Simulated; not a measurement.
`[CH3][GeH]([NH2])[OH]` + `BO` → `[CH3][GeH]([OH])[BH]O` + NH₃  (formal exchange of groups at a Ge–N bond)

Isolated molecules relaxed with PBE0-D4/def2-TZVP; ΔE leaves out vibrations. CCSD(T)/CBS adds triple-zeta CCSD(T) − MP2 to the extrapolated MP2 energy (def2 sets, frozen cores). This one scheme is used for every species. For Ge outer-core shells are correlated without core-valence functions, which leaves a few kJ/mol of doubt a bond. Scalar relativity is left out up to krypton. One conformer a species, not always the lowest.

```json
{"species": "`[CH3][GeH]([NH2])[OH]`", "CCSD(T)/CBS(def2) energy (Eh)": "-2248.30725"}
{"species": "`BO`", "CCSD(T)/CBS(def2) energy (Eh)": "-101.80414"}
{"species": "`[CH3][GeH]([OH])[BH]O`", "CCSD(T)/CBS(def2) energy (Eh)": "-2293.58813"}
{"species": "NH₃", "CCSD(T)/CBS(def2) energy (Eh)": "-56.50880"}
```

Task: Work out ΔE.

Result: ΔE = (-2293.58813) + (-56.50880) − (-2248.30725) − (-101.80414) = 0.01446 Eh = +9.1 kcal/mol.

Largest T1 diagnostic among the species: 0.014.

In def2-TZVPP, CCSD(T) changes the Hartree–Fock value by −4.0 kcal/mol (the triples alone add −0.4 kcal/mol) and MP2 changes it by −2.8 kcal/mol. From PBE to PBE0 (25 % exact exchange), in def2-TZVPP and without D4, ΔE moves by +1.4 kcal/mol.

Wall-clock times of runs on species here (4 to 12 atoms): PBE0-D4/def2-TZVPP single point (4 runs), 0.46 to 3.5 s each; CCSD(T)/def2-TZVPP single point (4 runs), 1.6 s to 5.4 min each. They ran on 2 to 4 threads of various AMD EPYC, Arm Neoverse and Intel Xeon processors (where recorded). Some hosts were shared, so the times are rough. The program was a development build.
